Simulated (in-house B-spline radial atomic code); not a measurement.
# BLYP excitations of the protactinium ion Pa⁵⁺

Method: BLYP. Computed with a B-spline radial code for spherical atoms: linear response of the closed shell [Xe] 4f14 5d10 6s2 6p6 with the functional's adiabatic kernel; scalar-relativistic (spin-free one-electron X2C), finite nucleus, no spin-orbit coupling, no double excitations, S, P, D and F terms only; shells from n = 4 respond. Only terms of natural parity with L up to 3 were computed.

Spin-orbit coupling is strong here, so these LS terms don't match observed levels.

Command:
```bash
python run_td.py task.json out
```
Settings (radii: box in bohr, nucleus in fm):
```
Z                        91
electrons                86
configuration            [Xe] 4f14 5d10 6s2 6p6
hamiltonian              x2c
method                   b88,lyp
box_radius               16.35
rms_radius               5.69952
intervals                70
```

Run time, properties included: 6.9 s on 1 thread of Arm Neoverse N1 (shared host).

The lowest states, in the order of their Tamm-Dancoff energies; the method's threshold (minus the highest occupied level) is 69.91 eV. Labels give the largest channel, * marks a mixed state, and oscillator strengths are full-response dipole values. Semilocal kernels can invert the small singlet-triplet splittings of Rydberg terms. Energies in eV:

| state | full response | Tamm-Dancoff | oscillator strength |
| --- | --- | --- | --- |
| 6p → 5f 3D | 16.100 | 16.163 | - |
| 6p → 5f 1D | 19.248 | 19.479 | - |
| 6p → 6d 3P | 25.296 | 25.350 | - |
| 6p → 6d 3F | 25.546 | 25.609 | - |
| 6p → 6d 1F | ? | ? | - |
| 6p → 7s 3P | ? | ? | - |

**Question.** Where does 6p → 7s 3P lie?

**Answer.** At 30.39 eV in full response, 30.40 eV in Tamm-Dancoff.

**Question.** Where does 6p → 6d 1F lie?

**Answer.** At 27.091 eV in full response, 27.115 eV in Tamm-Dancoff.

**Question.** How large is the singlet-triplet splitting of 6p → 5f (D terms) in Tamm-Dancoff?

**Answer.** 3.32 eV, from the unrounded values.

**Question.** What polarisabilities and dispersion coefficient does the method give?

**Answer.** Dipole 6.084 bohr³, quadrupole 20.91 bohr⁵, C6 39.6 hartree·bohr⁶ for two such species.
